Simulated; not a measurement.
Consider the cleavage of the Si–Si bond: `O=C1C[SiH]1[SiH3]` + `[CH3][AlH][SH]` → `[CH3][AlH][S][SiH3]` + `O=C1C[SiH2]1`.

Gas-phase electronic energies from the program, PBE0-D4/def2-TZVP geometries. CCSD(T)/CBS is the MP2 limit (def2-TZVPP, def2-QZVPP) plus CCSD(T) − MP2 in def2-TZVPP, frozen cores. This one scheme is used for every species. Each species was taken in one conformer, which may not be the lowest.

`O=C1C[SiH]1[SiH3]`:

Z-matrix (Å, degrees):
```
C
C 1 1.494
Si 1 1.911 2 66.2
H 1 1.089 2 116.6 3 116.8
H 1 1.091 2 114.3 3 -109.0
O 2 1.190 1 138.0 3 -174.2
Si 3 2.325 1 117.0 2 -110.3
H 3 1.485 1 115.8 2 103.3
H 7 1.486 3 107.5 1 33.0
H 7 1.485 3 110.2 1 152.5
H 7 1.487 3 111.1 1 -86.4
```

`[CH3][AlH][SH]`:

```xyz
8

C     0.867   -0.899   -0.557
Al   -0.501    0.101    0.395
S    -0.599    2.266    0.091
H     1.529   -1.416    0.146
H     1.485   -0.262   -1.194
H     0.416   -1.672   -1.187
H    -1.557   -0.545    1.382
H    -1.641    2.426    0.924
```

`[CH3][AlH][S][SiH3]`:

Cartesian coordinates in Å:
```
C 0.650 1.376 -0.767
Al 1.352 -0.439 -0.779
S 0.328 -2.054 0.290
Si -1.323 -0.985 1.118
H 1.335 2.069 -1.263
H -0.312 1.428 -1.287
H 0.478 1.739 0.251
H 2.664 -0.891 -1.537
H -2.138 -0.333 0.060
H -2.162 -1.972 1.840
H -0.872 0.061 2.074
```

`O=C1C[SiH2]1`:

Z-matrix (Å, degrees):
```
C
C 1 1.501
Si 1 1.896 2 66.1
H 1 1.089 2 117.5 3 -119.5
H 1 1.092 2 113.2 3 107.0
O 2 1.190 1 137.4 3 171.7
H 3 1.481 1 119.1 2 -105.1
H 3 1.481 1 116.6 2 111.7
```

```tsv
species	CCSD(T)/CBS(def2) energy (Eh)
`O=C1C[SiH]1[SiH3]`	-732.96220
`[CH3][AlH][SH]`	-680.89694
`[CH3][AlH][S][SiH3]`	-971.20037
`O=C1C[SiH2]1`	-442.67700
```

Question: Work out ΔE.

Answer: ΔE = (-971.20037) + (-442.67700) − (-732.96220) − (-680.89694) = -0.01823 Eh = -47.9 kJ/mol.

Largest T1 diagnostic among the species: 0.017.

From PBE to PBE0 (25 % exact exchange), in def2-TZVPP and without D4, ΔE moves by −6.2 kJ/mol. The D4 term adds −4.6 kJ/mol with B3LYP and −2.3 kJ/mol with PBE0; it sums over pairs of atoms, weighted by their polarisabilities, and B3LYP, whose exchange is more repulsive, gets the larger term.

B3LYP here is the variant with VWN-RPA as its local correlation; programs differ in this.

Wall-clock times of runs on species here (8 to 11 atoms): PBE0-D4/def2-TZVPP single point (4 runs), 2.9 to 4.4 s each on 2 to 4 threads; CCSD(T)/def2-QZVPP single point, 23 s on one NVIDIA H100 GPU, with 2 threads; MP2/def2-QZVPP single point (3 runs), 18 to 30 s each on 2 to 4 threads; PBE0-D4/def2-TZVP relaxation (4 runs), 34 to 78 s each on 2 to 4 threads; CCSD(T)/def2-TZVPP single point (4 runs), 40 s to 2.2 min each on 2 to 4 threads; PBE0-D4/def2-TZVP vibrational analysis (3 runs), 1.7 to 2.8 min each on 2 to 4 threads. They ran on various Arm Neoverse and Intel Xeon processors (where recorded). Some hosts and some GPUs were shared, and the program was a development build.
